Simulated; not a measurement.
Two structures of CH₇FOSi, closed shell, reached by relaxing down either side of one saddle point (PBE0-D4/def2-TZVP). Energies are electronic, without zero-point energy. Program: an electronic-structure code. Basis: def2-TZVPP and def2-QZVPP. Cores are frozen in the correlated methods. Extrapolation: Hartree–Fock as exp(−7.88 √X), correlation as X^−2.97. First:

Si1  (-0.701, 1.480, -1.043)
F2  (-1.490, 0.125, -1.411)
H3  (0.751, 1.203, -0.985)
H4  (-0.977, 2.420, -2.160)
H5  (-1.225, 2.035, 0.222)
H6  (-0.912, -1.077, 0.458)
O7  (-0.290, -0.605, 1.017)
C8  (0.952, -1.271, 0.974)
H9  (0.885, -2.291, 1.368)
H10  (1.366, -1.312, -0.041)
H11  (1.642, -0.707, 1.601)
(Å)

Second:

| atom | x (Å) | y (Å) | z (Å) |
| --- | --- | --- | --- |
| Si1 | 0.0551 | 1.4309 | -0.4845 |
| F2 | -2.2655 | -1.6420 | -0.5662 |
| H3 | 1.2852 | 1.5154 | -1.3141 |
| H4 | -1.1392 | 1.8568 | -1.2436 |
| H5 | 0.2430 | 2.2533 | 0.7390 |
| H6 | -1.5515 | -1.0453 | -0.4151 |
| O7 | -0.2239 | -0.1487 | -0.0584 |
| C8 | 0.7200 | -0.9005 | 0.6895 |
| H9 | 0.3097 | -1.8987 | 0.8409 |
| H10 | 1.6672 | -0.9832 | 0.1482 |
| H11 | 0.9002 | -0.4379 | 1.6644 |

(1) Which bonds change from the first to the second?

(2) Give the saddle point's structure and its height above each. (Judge from chemistry; the value comes from the calculation.)

T1 diagnostic: at most 0.012.

## Answers

(1) SiH₃F ([F][SiH3]) + CH₄O ([CH3][OH]) → CH₆OSi ([CH3][O][SiH3]) + HF; bonds formed: Si1–O7, F2–H6; bonds broken: Si1–F2, H6–O7.

(2) Computed: 1.205 eV above the first and 1.023 eV above the second (CCSD(T) at an estimated basis limit (MP2 extrapolated from triple and quadruple zeta, plus CCSD(T) − MP2 in triple zeta)).
```tsv
atom	x (Å)	y (Å)	z (Å)
Si1	-0.3592	1.0794	-0.6720
F2	-1.3899	-0.3678	-1.5527
H3	0.5378	1.0177	-1.8486
H4	-1.5924	1.8889	-0.7332
H5	0.4895	1.8240	0.3284
H6	-0.9507	-0.8431	-0.4699
O7	-0.4279	-0.3805	0.3833
C8	0.7106	-0.9517	1.0160
H9	0.3674	-1.6866	1.7431
H10	1.3643	-1.4272	0.2815
H11	1.2507	-0.1530	1.5243
```

The step is the kind of ligand exchange by which a precursor binds to a hydroxyl group, or is hydrolysed, in atomic layer deposition of oxides.

Labels in which every atom is bracketed show which atoms are joined, not bond orders.

For scale, one of the runs: CCSD(T)/def2-TZVPP, 233 basis functions (an equivalent command: `dft run in.yaml --threads 4`). Time: 52 s of wall clock on 4 CPU threads; the host was shared. Peak host memory: 4.3 GiB.
